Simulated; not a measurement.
Basis sets compared for fac-CrBr3(py)3 (C15H15Br3CrN3). Total charge 0; quartet. Geometry PBE-D4/def2-SVP. The program on 2 threads of AMD EPYC 7R13 on a shared host and a share (18 GiB) of an NVIDIA H100 80GB HBM3; times are rough, and most runs start from earlier orbitals.

```xyz
37

Cr   -0.6392    0.8781   -1.4744
Br    0.7094    1.5750   -3.3826
N    -1.6445    0.2144    0.2990
C    -0.9873   -0.4052    1.3030
C    -1.6230   -0.8266    2.4758
C    -2.9993   -0.5952    2.6146
C    -3.6814    0.0446    1.5705
C    -2.9733    0.4356    0.4273
H     0.0907   -0.5666    1.1535
H    -1.0396   -1.3254    3.2627
H    -3.5322   -0.9103    3.5249
H    -4.7602    0.2474    1.6299
H    -3.4531    0.9412   -0.4237
Br   -2.4360   -0.0896   -2.8201
N     0.8680    1.6909   -0.1233
C     2.1891    1.6492   -0.3948
C     3.1568    2.1946    0.4579
C     2.7441    2.8254    1.6384
C     1.3706    2.8937    1.9101
C     0.4697    2.3224    1.0058
H     2.4633    1.2110   -1.3647
H     4.2185    2.1329    0.1792
H     3.4782    3.2717    2.3265
H     0.9864    3.3982    2.8082
H    -0.6165    2.4033    1.1527
Br   -1.7835    3.0300   -1.2669
N     0.2712   -1.1092   -1.5482
C    -0.4795   -2.1857   -1.2159
C     0.0037   -3.4960   -1.2853
C     1.3140   -3.7164   -1.7328
C     2.0827   -2.6069   -2.1052
C     1.5226   -1.3271   -2.0043
H    -1.5192   -1.9782   -0.9284
H    -0.6563   -4.3295   -1.0057
H     1.7204   -4.7366   -1.8084
H     3.1062   -2.7190   -2.4908
H     2.0586   -0.4360   -2.3645
```

The 6-31G sets use Cartesian d functions. B3LYP takes the VWN-RPA correlation. Single mean-field runs in def2-SVP, def2-TZVP are fitted with def2-universal-jkfit.

Binding counts from free atoms (Cr septet, Br doublet, N quartet, C triplet, H doublet) in the same basis, without a counterpoise term.

```tsv
level	functions	energy (Eh)	HOMO (eV)	LUMO (eV)	binding per atom (eV)	wall time
PBE-D4/def2-SVP	454	-9508.1841	-4.59	-2.96	4.98	12 s
B3LYP-D4/6-31G	308	-9510.8556	-5.59	-2.22	4.66	20 s
PBE0-D4/def2-SVP	454	-9508.5094	-5.87	-2.13	4.84	12 s
```

**Question.** Estimate the rows for PBE-D4/def2-TZVP, B3LYP-D4/def2-TZVP, PBE0-D4/def2-TZVP (with forces).

**Answer.** 
```tsv
level	functions	energy (Eh)	HOMO (eV)	LUMO (eV)	binding per atom (eV)	wall time
PBE-D4/def2-TZVP	837	-9510.0542	-4.75	-3.09	4.90	20 s
B3LYP-D4/def2-TZVP	837	-9512.5179	-5.83	-2.41	4.71	19 s
PBE0-D4/def2-TZVP (with forces)	837	-9510.3693	-6.09	-2.22	4.77	33 s
```
